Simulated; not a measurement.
Energy difference R1 → P1 + P2, each structure at its B3LYP-D3(BJ)/def2-TZVP stationary point, reached from a drawn start (curvature not checked).
R1, F4Ta (SMILES [F][Ta]([F])([F])[F]) (charge 0, multiplicity 2):
| atom | x (Å) | y (Å) | z (Å) |
|---|---|---|---|
| Ta | -0.0001 | -0.0001 | 0.0005 |
| F | 1.2491 | 0.6167 | 1.2555 |
| F | 1.2490 | -0.6247 | -1.2506 |
| F | -1.2437 | 0.6404 | -1.2480 |
| F | -1.2542 | -0.6322 | 1.2428 |
P1, F3Ta (SMILES [F][Ta]([F])[F]) (charge 0, multiplicity 3):
| atom | x (Å) | y (Å) | z (Å) |
|---|---|---|---|
| Ta | 0.1268 | -0.0314 | -0.0007 |
| F | 1.9996 | 0.0303 | -0.0127 |
| F | -1.0293 | 1.4767 | 0.0013 |
| F | -1.0970 | -1.4756 | 0.0122 |
P2: F atom, charge 0, multiplicity 2.

P less R. No zero-point or thermal terms; open shells are unrestricted; no spin–orbit coupling. The spin states of the d-block species are the ones drawn and need not be the lowest.

Frozen-core correlation throughout. CBS(a, b) extrapolates the correlation energy as X⁻³ and adds the Hartree–Fock energy of set b.

Programs: an electronic-structure code with Gaussian orbitals. Each number belongs to the level named beside it. Elements past Kr take the def2 small-core potentials, without spin–orbit coupling.

```tsv
level	reaction energy (kJ/mol)
HF/def2-TZVPP	420.6
HF/def2-QZVPP	422.2
r2SCAN/def2-TZVPP	620.1
wB97X-V/def2-TZVPP	623.0
wB97M-V/def2-TZVPP	614.1
B2PLYP/def2-TZVPP	613.5
MP2/CBS(def2-TZVPP, def2-QZVPP)	…
SCS-MP2/def2-SVP	…
SCS-MP2/def2-QZVPP	…
```

Q: What belongs in the gaps?

A: 
- MP2/CBS(def2-TZVPP, def2-QZVPP), reaction energy (kJ/mol): 648.7
- SCS-MP2/def2-SVP, reaction energy (kJ/mol): 599.1
- SCS-MP2/def2-QZVPP, reaction energy (kJ/mol): 636.1
